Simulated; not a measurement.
Values are calculated unless marked as measured or tabulated.
Pu31+, configuration [Kr] 4d10 4f14 5s2 5p1 (the NIST ground configuration). Code: a radial shooting solver on a logarithmic mesh with Libxc functionals. Model: Dirac Kohn-Sham, exchange-only PBE, spin-unpolarised, spherical densities, finite nucleus; open shells fill j = l - 1/2 first; Fermi nuclear charge, rms radius 5.8948 fm.

Unscreened Slater integrals over Kohn-Sham orbitals (cm^-1). Large and small components are both included. Empty in this configuration: 5p3/2.

\begin{tabular}{lr}
integral & value \\ \hline
F0(5p1/2,5p1/2) & 326290 \\
F0(5p1/2,5s1/2) & 329310 \\
G1(5p1/2,5s1/2) & 227010 \\
F0(5p1/2,4f7/2) & 392150 \\
G4(5p1/2,4f7/2) & 42718 \\
F0(5p1/2,4f5/2) & 393310 \\
G2(5p1/2,4f5/2) & 45722 \\
F0(5p1/2,5p3/2) & 311960 \\
G2(5p1/2,5p3/2) & 157760 \\
F0(5s1/2,5s1/2) & 332490 \\
F0(5s1/2,4f7/2) & 397580 \\
G3(5s1/2,4f7/2) & 46806 \\
F0(5s1/2,4f5/2) & 398750 \\
G3(5s1/2,4f5/2) & 45752 \\
F0(5s1/2,5p3/2) & 314490 \\
G1(5s1/2,5p3/2) & 202510 \\
F0(4f7/2,4f7/2) & 601280 \\
F2(4f7/2,4f7/2) & 314230 \\
F4(4f7/2,4f7/2) & 203930 \\
F6(4f7/2,4f7/2) & 148820 \\
F0(4f7/2,4f5/2) & 605570 \\
F2(4f7/2,4f5/2) & 315920 \\
F4(4f7/2,4f5/2) & 204900 \\
G2(4f7/2,4f5/2) & 312730 \\
G4(4f7/2,4f5/2) & 202930 \\
G6(4f7/2,4f5/2) & 148080 \\
F0(4f7/2,5p3/2) & 366800 \\
F2(4f7/2,5p3/2) & 121080 \\
G2(4f7/2,5p3/2) & 35966 \\
G4(4f7/2,5p3/2) & 34199 \\
F0(4f5/2,4f5/2) & 609990 \\
F2(4f5/2,4f5/2) & 317760 \\
F4(4f5/2,4f5/2) & 205990 \\
F0(4f5/2,5p3/2) & 367800 \\
F2(4f5/2,5p3/2) & 119840 \\
G2(4f5/2,5p3/2) & 35269 \\
G4(4f5/2,5p3/2) & 33564 \\
F0(5p3/2,5p3/2) & 300180 \\
F2(5p3/2,5p3/2) & 161070 \\
\end{tabular}

Timing: the calculation behind this took 0.17 s on one thread (processor not recorded).
